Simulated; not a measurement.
Results of a calculation; reference values are marked as such.
Sg5+, 101 electrons, occupied as [Rn] 5f14 6d1.

Code: a radial shooting solver on a logarithmic mesh with Libxc functionals. Model: scalar-relativistic Kohn-Sham, LDA (Slater exchange, Perdew-Wang correlation), spin-polarised, spherical densities, finite nucleus; open shells are filled with parallel spins first (spin-orbit coupling, left out, can overturn this in heavy ions); Fermi nuclear charge, rms radius 5.97 fm (estimated from 0.836 A^(1/3) + 0.57 fm).

Energy parts (eV):
part                       energy
total                 -1100166.98
kinetic                1393173.65
electron-nucleus      -2870804.01
Hartree                 393615.17
exchange-correlation    -16151.78

Orbitals (lengths in bohr, moments of r in powers of bohr; <r^-3> diverges for s and p1/2):
orbital  occ.  eigenvalue (eV)  <r^-3>
1s up       1        -165637.6       -
1s down     1        -165637.6       -
2s up       1        -32877.42       -
2s down     1        -32877.39       -
2p up       3        -25652.84   89150
2p down     3        -25652.82   89150
3s up       1        -8707.186       -
3s down     1        -8707.173       -
3p up       3        -6761.898   22900
3p down     3        -6761.885   22900
3d up       5        -5435.232    2178
3d down     5        -5435.211    2178
4s up       1        -2440.883       -
4s down     1        -2440.858       -
4p up       3        -1809.578    6476
4p down     3        -1809.553    6476
4d up       5        -1304.367   576.0
4d down     5        -1304.338   576.0
4f up       7        -813.4117   134.5
4f down     7        -813.3850   134.5
5s up       1        -634.0511       -
5s down     1        -633.9955       -
5p up       3        -426.9112    1771
5p down     3        -426.8592    1771
5d up       5        -248.2037   135.2
5d down     5        -248.1436   135.2
5f up       7         -84.6837   19.98
5f down     7         -84.5205   20.05
6s up       1        -145.6240       -
6s down     1        -145.3117       -
6p up       3         -94.3079   311.6
6p down     3         -93.7454   314.4
6d up       1         -52.8018   15.41
6d down     0         -51.9869   15.56

The highest occupied level is 6d up at -52.802 eV. The electron density at the nucleus is 2.33e+07 e/bohr^3 (large components only). Summed over all electrons, <r^2> = 41.09 bohr^2, which gives a Langevin (diamagnetic) susceptibility term of -32.5 x 10^-6 cm^3/mol.

Timing: the calculation behind this took 0.34 s on one thread (processor not recorded).
